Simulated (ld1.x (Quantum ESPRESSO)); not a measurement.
# lutetium: ultrasoft pseudisation with PBE, scalar-relativistic reference atom.

Input for ld1.x (Quantum ESPRESSO) 7.5:

```
&input
   title='Lu', zed=71., rel=1, dft='PBE', iswitch=3,
   config='[Xe] 4f14 5d1 6s2 6p0',
   nld=4, rlderiv=3.70, eminld=-3.0, emaxld=5.0, deld=0.02
 /
 &inputp
   pseudotype=3, tm=.true., lloc=-1, rcloc=0.90,
   nlcc=.false.,
   which_augfun='PSQ', rmatch_augfun=0.40,
   file_pseudopw='Lu.UPF', file_wfcaegen='ae.wfc', file_wfcncgen='nc.wfc', file_beta='beta', file_chi='chi', file_wfcusgen='us.wfc'
 /
8
6S  1  0   2.00   0.00  2.55  3.35  0.0
6S  1  0   0.00   0.10  2.55  3.35  0.0
6P  2  1   0.00   0.00  2.90  3.40  0.0
6P  2  1   0.00   1.35  2.90  3.40  0.0
5D  3  2   1.00   0.00  2.80  3.15  0.0
5D  3  2   0.00   1.00  2.80  3.15  0.0
4F  4  3  14.00   0.00  0.55  0.75  0.0
4F  4  3   0.00   4.05  0.55  0.75  0.0
 &test
   configts(1)='4f14 5d1 6s2 6p0'
 /
```

Command:

```bash
ld1.x < Lu.in > Lu.out
```

Resulting log (shortened: banner, matrices, multipoles, cross overlaps and the repeated all-electron block are left out):

```
[... start of the log left out ...]
     s(3S/3S) =  1.000000  <r> =   0.2126  <r2> =    0.0517  r(max) =   0.1969
     s(3P/3P) =  1.000000  <r> =   0.2123  <r2> =    0.0523  r(max) =   0.1920
     s(4S/4S) =  1.000000  <r> =   0.4779  <r2> =    0.2579  r(max) =   0.4437
     s(4P/4P) =  1.000000  <r> =   0.5078  <r2> =    0.2935  r(max) =   0.4664
     s(3D/3D) =  1.000000  <r> =   0.1925  <r2> =    0.0434  r(max) =   0.1572
     s(5S/5S) =  1.000000  <r> =   1.1711  <r2> =    1.5453  r(max) =   1.0380
     s(5P/5P) =  1.000000  <r> =   1.3946  <r2> =    2.2180  r(max) =   1.1910
     s(4D/4D) =  1.000000  <r> =   0.5475  <r2> =    0.3481  r(max) =   0.4782
     s(4F/4F) =  1.000000  <r> =   0.7246  <r2> =    0.7011  r(max) =   0.4664
     s(5D/5D) =  1.000000  <r> =   2.9304  <r2> =   11.0633  r(max) =   1.8447
     s(6S/6S) =  1.000000  <r> =   3.6444  <r2> =   15.1664  r(max) =   3.0797
     s(6P/6P) =  1.000000  <r> =   5.3952  <r2> =   33.9240  r(max) =   4.2623

     ------------------------ End of All-electron run ------------------------

     --------------------- Generating US pseudopotential ---------------------

      Generating local potential from pseudized AE potential:
      Matching radius rcloc =   0.9000

      Local pseudo, rcloc= 0.893 Estimated cut-off energy=    31.09 Ry
      Wfc-us  6S rcutus= 3.361  Estimated cut-off energy=     4.06 Ry
      Wfc-us  6S rcutus= 3.361  Estimated cut-off energy=     4.94 Ry
      Wfc-us  6P rcutus= 3.361  Estimated cut-off energy=     6.28 Ry
      Wfc-us  6P rcutus= 3.361  Estimated cut-off energy=     8.95 Ry
      Wfc-us  5D rcutus= 3.118  Estimated cut-off energy=    11.76 Ry
      Wfc-us  5D rcutus= 3.118  Estimated cut-off energy=    21.74 Ry
      Wfc-us  4F rcutus= 0.750  Estimated cut-off energy=   277.71 Ry
      Wfc-us  4F rcutus= 0.750  Estimated cut-off energy=   311.80 Ry

 %%%%%%%%%%%%%%%%%%%%%%%%%%%%%%%%%%%%%%%%%%%%%%%%%%%%%%%%%%%%%%%%%%%%%%%%%%%%%%
     Error in routine find_q (1):
     too many iterations
 %%%%%%%%%%%%%%%%%%%%%%%%%%%%%%%%%%%%%%%%%%%%%%%%%%%%%%%%%%%%%%%%%%%%%%%%%%%%%%

     stopping ...
```

The run stopped because no Bessel wave vectors were found that match the logarithmic derivative at the chosen radius.

The run took about 0.25 s on one core of a shared server CPU.
